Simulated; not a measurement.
```yaml
crystal:
  periodic: [false, false, false]
  atoms:
    - {symbol: Ge, position_ang: [-0.443788, 1.309560, -0.764212]}
    - {symbol: N, position_ang: [-0.021980, -1.024133, -0.415137]}
    - {symbol: C, position_ang: [0.946315, -1.326867, 0.502675]}
    - {symbol: C, position_ang: [-0.344744, -1.339343, 1.000491]}
    - {symbol: H, position_ang: [0.385670, 1.725313, -2.156304]}
    - {symbol: H, position_ang: [0.300200, 1.974870, 0.600913]}
    - {symbol: H, position_ang: [-1.990410, 1.680283, -1.089580]}
    - {symbol: H, position_ang: [2.255455, -1.558305, 0.483526]}
    - {symbol: H, position_ang: [-1.008179, -1.663801, 2.113892]}
basis:
  gaussian: {orbitals: def2-TZVPP}
hamiltonian: {xc: {name: B3LYP}}
relax: {f_tol: 0.001, max_steps: 2}
```

```sh
$ dft run in.yaml --threads 2 --pin off --events-out ev --progress --plain --max-ram 4352MiB
```

Shortened log:

```
Functional definition: B3LYP
1199 factors; their error is unknown
mean field evaluation 1: about -60148.5085 eV, gradient 6.6e1 eV
mean field evaluation 2: about -60058.5276 eV, gradient 1.6e2 eV
mean field evaluation 4: about -60157.8697 eV, gradient 2.0e1 eV
mean field evaluation 8: about -60158.7225 eV, gradient 3.5e-1 eV
mean field evaluation 16: about -60158.9361 eV, gradient 1.5e-3 eV
mean field -60158.93607694 eV, -2210.8001236361 hartree, gradient 2.3e-5 eV, S^2 0.000000; 0 other end points of the search recorded, 0 dependent functions left out
reference -60158.93635509 eV, -2210.8001338579 hartree; 28, 28 occupied and 183, 183 virtual orbitals, 1199 factors
relax step   1: F+E_penalty+E_count = -60158.93607694 eV  Δ(F+E_penalty+E_count) = +0.000e0 eV  max|allowed force component| = 4.577e0 eV/Å  Δτ_max = 0.0000 Å  (34 SCF iters, accepted)
1199 factors; their error is unknown
mean field -60161.48520717 eV, -2210.8938024441 hartree, gradient 1.5e-5 eV, S^2 0.000000; 0 other end points of the search recorded, 0 dependent functions left out
reference -60161.48547447 eV, -2210.8938122673 hartree; 28, 28 occupied and 183, 183 virtual orbitals, 1199 factors
relax step   2: F+E_penalty+E_count = -60161.48520717 eV  Δ(F+E_penalty+E_count) = -2.549e0 eV  max|allowed force component| = 2.123e0 eV/Å  Δτ_max = 0.1959 Å  (41 SCF iters, accepted)
Error: geometry relaxation did not converge after 2 steps: max|allowed force component| = 2.12e0 eV/Å (threshold 1.0e-3). Raise `relax.max_steps` over both its present limit and 2, loosen `relax.f_tol`, or start from a geometry closer to equilibrium. Where this run's directory can be resumed (`checkpoint.write`), a resume goes on for up to `relax.max_steps` more
```

Task: Something in this input is off. What?

Result: The relaxation is allowed too few steps for its threshold. No converged result was reached.

B3LYP here is the variant with VWN-RPA as its local correlation; programs differ in this.

The run that failed lasted 9 s of wall time on 2 threads of Arm Neoverse V2. The host was shared, so the time is rough. The program was a development build.
